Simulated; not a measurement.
Values are calculated unless marked as measured or tabulated.
Task: The mean radii <r> (bohr) of the occupied orbitals of an atom or ion are listed with their occupations. Code: a radial shooting solver on a logarithmic mesh with Libxc functionals. Model: scalar-relativistic Kohn-Sham, exchange-only LDA, spin-polarised, spherical densities, point nucleus.

| orbital | occ. | <r> |
|---|---|---|
| 1s up | 1 | 0.01364 |
| 1s down | 1 | 0.01364 |
| 2s up | 1 | 0.05728 |
| 2s down | 1 | 0.05728 |
| 2p up | 3 | 0.05339 |
| 2p down | 3 | 0.05339 |
| 3s up | 1 | 0.1477 |
| 3s down | 1 | 0.1477 |
| 3p up | 3 | 0.1519 |
| 3p down | 3 | 0.1519 |
| 3d up | 5 | 0.1380 |
| 3d down | 5 | 0.1380 |
| 4s up | 1 | 0.3180 |
| 4s down | 1 | 0.3179 |
| 4p up | 3 | 0.3414 |
| 4p down | 3 | 0.3413 |
| 4d up | 5 | 0.3517 |
| 4d down | 5 | 0.3515 |
| 4f up | 7 | 0.3421 |
| 4f down | 7 | 0.3417 |
| 5s up | 1 | 0.6161 |
| 5s down | 1 | 0.6153 |
| 5p up | 1 | 0.6671 |

Name the element and its charge. Open shells, if any, are filled with parallel spins first.

Result: Z = 92, uranium, charge +29: U29+ in [Kr] 4d10 4f14 5s2 5p1. The 1s radius gives Z: for a bare nucleus <r> = (2 gamma + 1)/(2Z) with gamma = sqrt(1 - (Z/c)^2), 0.01349 bohr for Z = 92, and screening makes it slightly larger (0.01364 here). The occupations add up to 63, and the charge is Z minus that.

Timing: the run behind this needed 0.43 s on one thread (processor not recorded).
